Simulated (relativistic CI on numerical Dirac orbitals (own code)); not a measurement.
# Ts39+: q coefficients and field-shift factors

Computed by Dirac-Coulomb-Breit CI, KLI orbitals optimised for each configuration, derivatives by finite differences, unscaled Slater integrals, QED left out (own radial code, finite nucleus).

Configurations in the expansion (outside the closed core [Kr] 4d10 4f14 5s2): 5p6.5d10, 5p6.5d9.5f, 5p6.5d9.6s, 5p5.5d10.5f, 5p6.5d9.6p. Double excitations out of closed p, d and f shells are left out; levels of such configurations are missing from the list, as are those of other unlisted configurations, and high levels can miss mixing partners.

With x = (α/α₀)² − 1 an excitation energy changes as ω = ω₀ + qx; K = 2q/ω₀ is the relative enhancement. Terms are leading LS components, so labels can repeat. The field-shift factor is F = δν/δ⟨r²⟩ for the transition from the lowest level.

Lowest level 5p6.5d10 1S_0.

| Level | ω₀ (cm⁻¹) | q (cm⁻¹) | F (GHz/fm²) |
| --- | --- | --- | --- |
| 5p6.5d9.5f 3P°_0 | 1765153 | -10380 | 469 |
| 5p6.5d9.5f 3P°_1 | 1790885 | -5317 | 478 |
| 5p6.5d9.5f 3H°_5 | 1819380 | -11830 | 477 |
| 5p6.5d9.5f 3D°_2 | 1823224 | -10210 | 481 |
| 5p6.5d9.5f 3F°_3 | 1843498 | -10740 | 483 |
| 5p6.5d9.5f 3G°_4 | 1847425 | -11650 | 481 |
| 5p6.5d9.5f 3H°_6 | 1906962 | 75440 | 559 |
| 5p6.5d9.5f 1D°_2 | 1914045 | 76000 | 561 |
| 5p6.5d9.5f 3F°_4 | 1942284 | 75310 | 564 |
| 5p6.5d9.5f 3G°_5 | 1955684 | 74730 | 566 |
| 5p6.5d9.5f 3D°_3 | 1963332 | 74130 | 567 |
| 5p6.5d9.5f 3D°_1 | 2034852 | 153900 | 614 |
| 5p6.5d9.6s 3D_3 | 2201701 | -2.552e+06 | 23400 |
| 5p6.5d9.5f 3H°_4 | 2202112 | 381800 | 720 |
| 5p6.5d9.6s 1D_2 | 2216544 | -2.532e+06 | 23200 |
| 5p6.5d9.5f 3F°_2 | 2216993 | 382600 | 727 |
| 5p6.5d9.5f 3G°_3 | 2255227 | 382500 | 729 |
| 5p6.5d9.5f 3P°_2 | 2292986 | 466400 | 804 |
| 5p6.5d9.5f 3H°_5 | 2317505 | 469400 | 807 |
| 5p6.5d9.5f 3F°_3 | 2337486 | 467000 | 812 |
| 5p6.5d9.5f 3G°_4 | 2343217 | 469600 | 810 |
| 5p6.5d9.5f 1P°_1 | 2516278 | 249400 | 852 |
| 5p6.5d9.6s 3D_1 | 2595027 | -2.155e+06 | 23600 |

At this charge energies of transitions that change n are usually good to better than 1 %, and those within a shell (Δn = 0) to a few per cent.

Problem. Which transition from the lowest level has the largest |K|?

Solution. 5p6.5d9.6s 3D_3 at 2201701 cm⁻¹, K = -2.32.
